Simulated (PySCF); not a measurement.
# $^{29}$Si chemical shifts

In vacuum, fast rotation and ring inversion assumed for equivalent nuclei, non-relativistic Hamiltonian, single conformer. NMR shieldings at PBE0/pcSseg-1/GIAO; GFN2-xTB structure; PySCF 2.14.

Shieldings were converted by a linear fit to measured shifts: $^{29}$Si (scatter 8.9 ppm rms, 25.8 ppm with the 6 outliers that the fit left out vs TMS, solution or neat liquid). A few per cent of atoms miss by over 2 rms, more outside the fitted compound classes.

(1) Give the $^{29}$Si shifts of `CC#C/C([SiH3])=C/S[SiH2]Cl`, `CC[SiH2][C@](C)(F)C(Cl)Cl`, `O=CCC1=C[SiH2]C=CO1`, `C[SiH2]C1C(=O)C=CC1=O`.

(2) Match the shifts -32.3, -45.6, -62.3, -72.5, -101.2 ppm to `C[SiH2][C@@](F)(Cl)CCCCl`, `C=C[C@H]1CC(=O)[SiH2]C1=O`, `COC1=C(C)[P@@H](=O)C=C1[SiH3]`, `COC(=O)C1=CC=C[SiH2]1`, `CC(=O)OC1=CC=C[SiH2]1`.

Answers

(1) 
```csv
compound,environment,δ (ppm)
[CH3:1][C:2]#[C:3]/[C:4]([SiH3:5])=[CH:6]/[S:7][SiH2:8][Cl:9],"Si8: silicon bonded to Cl, S, 2 H",-11.7
[CH3:1][C:2]#[C:3]/[C:4]([SiH3:5])=[CH:6]/[S:7][SiH2:8][Cl:9],"Si5: silicon bonded to C, 3 H",-69.4
CC[SiH2][C@](C)(F)C(Cl)Cl,"silicon bonded to 2 C, 2 H",-27.2
O=CCC1=C[SiH2]C=CO1,"silicon bonded to 2 C, 2 H, in a 6-membered ring",-74.4
C[SiH2]C1C(=O)C=CC1=O,"silicon bonded to 2 C, 2 H",-29.1
```

(2) -32.3: C[SiH2][C@@](F)(Cl)CCCCl (silicon bonded to 2 C, 2 H); -45.6: COC(=O)C1=CC=C[SiH2]1 (silicon bonded to 2 C, 2 H, in a 5-membered ring); -62.3: CC(=O)OC1=CC=C[SiH2]1 (silicon bonded to 2 C, 2 H, in a 5-membered ring); -72.5: COC1=C(C)[P@@H](=O)C=C1[SiH3] (silicon bonded to C, 3 H); -101.2: C=C[C@H]1CC(=O)[SiH2]C1=O (silicon bonded to 2 C, 2 H, in a 5-membered ring).

Timing: 9 timed runs behind this (PBE0/pcSseg-1 NMR shielding; inputs of 17 to 21 atoms) took 28 s to 2.9 min of wall time each (median 86 s), on one thread of various AMD EPYC, Arm Neoverse and Intel Xeon processors (where recorded). Some hosts were shared with other jobs, which can slow a run.
